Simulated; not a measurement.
Calculated with an electronic-structure code (gas phase, PBE0-D4/def2-TZVP geometries, no zero-point term in ΔE). CBS: MP2 limit from def2 TZ/QZ plus the TZ coupled-cluster correction, frozen cores. Functionals use def2-TZVPP. B3LYP here is the variant with VWN-RPA as its local correlation; programs differ in this. One conformer a species, not always the lowest.

Reaction (formal exchange of groups at the Si–C bond): `C[SiH2]C` + `OB(Cl)C=S` → `C[SiH2]B(O)Cl` + `CC=S`

```
             level  ΔE (kJ/mol)  difference from CCSD(T)/CBS
         r2SCAN-D4         56.5                         -3.3
           PBE0-D4         52.4                         -7.4
          B3LYP-D4         56.4                         -3.4
           ωB97X-V         54.5                         -5.3
           ωB97M-V         61.6                          1.8
            B2PLYP         59.4                         -0.4
               PBE         49.4                        -10.4
              PBE0         52.2                         -7.6
    MP2/def2-TZVPP         65.8                          6.0
SCS-MP2/def2-TZVPP         63.8                          4.0
CCSD(T)/def2-TZVPP         60.7                          0.9
     HF/def2-QZVPP         56.0                         -3.8
    MP2/def2-QZVPP         65.2                          5.4
SCS-MP2/def2-QZVPP         63.3                          3.5
      HF/CBS(def2)         56.0                         -3.8
    CCSD/CBS(def2)         59.4                         -0.4
       CCSD(T)/CBS         59.8                            0
```

Largest T1 diagnostic among the species: 0.016.

In def2-TZVPP, CCSD(T) changes the Hartree–Fock value by +4.5 kJ/mol (the triples alone add +0.5 kJ/mol) and MP2 changes it by +9.6 kJ/mol.

CCSD(T)/CBS has its own doubt, a few kJ/mol and more with outer-core shells, so smaller differences from it don't rank the levels.

Wall-clock times of runs on species here (7 to 11 atoms): PBE0-D4/def2-TZVPP single point (4 runs), 1 to 4 s each; B3LYP-D4/def2-TZVPP single point (4 runs), 1.3 to 6 s each; B97M-V/def2-TZVPP single point (3 runs), 3.5 to 12 s each; wB97M-V/def2-TZVPP single point (4 runs), 3.6 to 15 s each; PBE0-D4/def2-TZVP relaxation (4 runs), 6 to 40 s each; PBE0-D4/def2-TZVP vibrational analysis (3 runs), 28 s to 2.4 min each. They ran on 2 to 4 threads of Arm Neoverse V1 or Arm Neoverse V2 (where recorded). Some hosts were shared, so the times are rough. The program was a development build.
